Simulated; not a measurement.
Program: an electronic-structure code. Geometries: PBE0-D4/def2-TZVP. ΔE: electronic, gas phase. CCSD(T)/CBS is the MP2 limit (def2-TZVPP, def2-QZVPP) plus CCSD(T) − MP2 in def2-TZVPP, frozen cores. DFT in def2-TZVPP. B3LYP here is the variant with VWN-RPA as its local correlation; programs differ in this. Each species was taken in one conformer, which may not be the lowest.

`C=C(S)[SiH2]Cl` + `CC(C)[O][AlH2]` → `CC(C)O[SiH2]Cl` + `C=[C]([AlH2])S`  (redistribution)

```json
{"level": "PBE-D4", "ΔE (kcal/mol)": "5.0", "difference from CCSD(T)/CBS": "1.0"}
{"level": "r2SCAN-D4", "ΔE (kcal/mol)": "4.4", "difference from CCSD(T)/CBS": "0.4"}
{"level": "PBE0-D4", "ΔE (kcal/mol)": "4.4", "difference from CCSD(T)/CBS": "0.4"}
{"level": "B3LYP-D4", "ΔE (kcal/mol)": "4.6", "difference from CCSD(T)/CBS": "0.6"}
{"level": "ωB97X-V", "ΔE (kcal/mol)": "4.1", "difference from CCSD(T)/CBS": "0.1"}
{"level": "ωB97M-V", "ΔE (kcal/mol)": "4.0", "difference from CCSD(T)/CBS": "0.0"}
{"level": "B2PLYP", "ΔE (kcal/mol)": "4.3", "difference from CCSD(T)/CBS": "0.3"}
{"level": "PBE", "ΔE (kcal/mol)": "4.8", "difference from CCSD(T)/CBS": "0.8"}
{"level": "r2SCAN", "ΔE (kcal/mol)": "4.4", "difference from CCSD(T)/CBS": "0.4"}
{"level": "PBE0", "ΔE (kcal/mol)": "4.2", "difference from CCSD(T)/CBS": "0.2"}
{"level": "B3LYP", "ΔE (kcal/mol)": "4.2", "difference from CCSD(T)/CBS": "0.2"}
{"level": "HF/def2-TZVPP", "ΔE (kcal/mol)": "2.2", "difference from CCSD(T)/CBS": "-1.8"}
{"level": "MP2/def2-TZVPP", "ΔE (kcal/mol)": "4.6", "difference from CCSD(T)/CBS": "0.6"}
{"level": "SCS-MP2/def2-TZVPP", "ΔE (kcal/mol)": "4.3", "difference from CCSD(T)/CBS": "0.3"}
{"level": "CCSD/def2-TZVPP", "ΔE (kcal/mol)": "3.9", "difference from CCSD(T)/CBS": "-0.1"}
{"level": "CCSD(T)/def2-TZVPP", "ΔE (kcal/mol)": "4.1", "difference from CCSD(T)/CBS": "0.1"}
{"level": "HF/def2-QZVPP", "ΔE (kcal/mol)": "2.1", "difference from CCSD(T)/CBS": "-1.9"}
{"level": "MP2/def2-QZVPP", "ΔE (kcal/mol)": "4.5", "difference from CCSD(T)/CBS": "0.5"}
{"level": "SCS-MP2/def2-QZVPP", "ΔE (kcal/mol)": "4.2", "difference from CCSD(T)/CBS": "0.2"}
{"level": "HF/CBS(def2)", "ΔE (kcal/mol)": "2.0", "difference from CCSD(T)/CBS": "-2.0"}
{"level": "MP2/CBS(def2)", "ΔE (kcal/mol)": "4.5", "difference from CCSD(T)/CBS": "0.5"}
{"level": "CCSD/CBS(def2)", "ΔE (kcal/mol)": "3.9", "difference from CCSD(T)/CBS": "-0.1"}
{"level": "CCSD(T)/CBS", "ΔE (kcal/mol)": "4.0", "difference from CCSD(T)/CBS": "0"}
```

Largest T1 diagnostic among the species: 0.012.

In def2-TZVPP, CCSD(T) changes the Hartree–Fock value by +1.9 kcal/mol (the triples alone add +0.1 kcal/mol) and MP2 changes it by +2.4 kcal/mol.

CCSD(T)/CBS has its own doubt, a few kJ/mol and more with outer-core shells, so smaller differences from it don't rank the levels.

Wall-clock times of runs on species here (9 to 15 atoms): PBE-D4/def2-TZVPP single point (4 runs), 2.8 to 11 s each on 2 to 4 threads, plus one NVIDIA H100 GPU for one of the runs; r2SCAN-D4/def2-TZVPP single point (4 runs), 5.5 to 20 s each on 2 to 4 threads, plus one NVIDIA H100 GPU for one of the runs; wB97X-V/def2-TZVPP single point (4 runs), 9 to 11 s each on 2 to 4 threads, plus one NVIDIA H100 GPU for one of the runs; wB97M-V/def2-TZVPP single point (4 runs), 13 to 16 s each on 2 to 4 threads, plus one NVIDIA H100 GPU for one of the runs; PBE0-D4/def2-TZVP relaxation (4 runs), 23 s to 2.9 min each on 2 to 4 threads, plus one NVIDIA H100 GPU for one of the runs; PBE0-D4/def2-TZVP vibrational analysis (2 runs), 2 to 4.1 min each on 2 to 4 threads. They ran on various AMD EPYC and Arm Neoverse processors. The hosts and some GPUs were shared with other jobs. The program was a development build.
